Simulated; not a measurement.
Reaction (redistribution): `[CH3][AlH][SiH](C)S` + `CO[SiH3]` → `C[SiH](S)O[SiH3]` + `[CH3][AlH][CH3]`

Program: an electronic-structure code. Geometries: PBE0-D4/def2-TZVP. ΔE: electronic, gas phase. CBS: MP2 limit from def2 TZ/QZ plus the TZ coupled-cluster correction, frozen cores. One conformer a species, not always the lowest.

```tsv
species	CCSD/CBS(def2) energy (Eh)
`[CH3][AlH][SiH](C)S`	-1010.39542
`CO[SiH3]`	-405.91068
`C[SiH](S)O[SiH3]`	-1094.07342
`[CH3][AlH][CH3]`	-322.31873
```

**Question.** Work out ΔE.

**Answer.** ΔE = (-1094.07342) + (-322.31873) − (-1010.39542) − (-405.91068) = -0.08605 Eh = -2.34 eV. CCSD(T)/CBS gives -2.32 eV.

Largest T1 diagnostic among the species: 0.011.

The D4 term adds −0.04 eV with B3LYP and −0.02 eV with PBE0; it sums over pairs of atoms, weighted by their polarisabilities, and B3LYP, whose exchange is more repulsive, gets the larger term. From PBE to PBE0 (25 % exact exchange), in def2-TZVPP and without D4, ΔE moves by −0.09 eV.

B3LYP here is the variant with VWN-RPA as its local correlation; programs differ in this.

Wall times of runs on species here (9 to 14 atoms): PBE0-D4/def2-TZVPP single point (4 runs), 2.5 to 6.5 s each; CCSD(T)/def2-TZVPP single point (4 runs), 40 s to 13 min each. They ran on 2 to 4 threads of Arm Neoverse V1 or Arm Neoverse V2 (where recorded). Some hosts were shared with other jobs. The program was a development build.
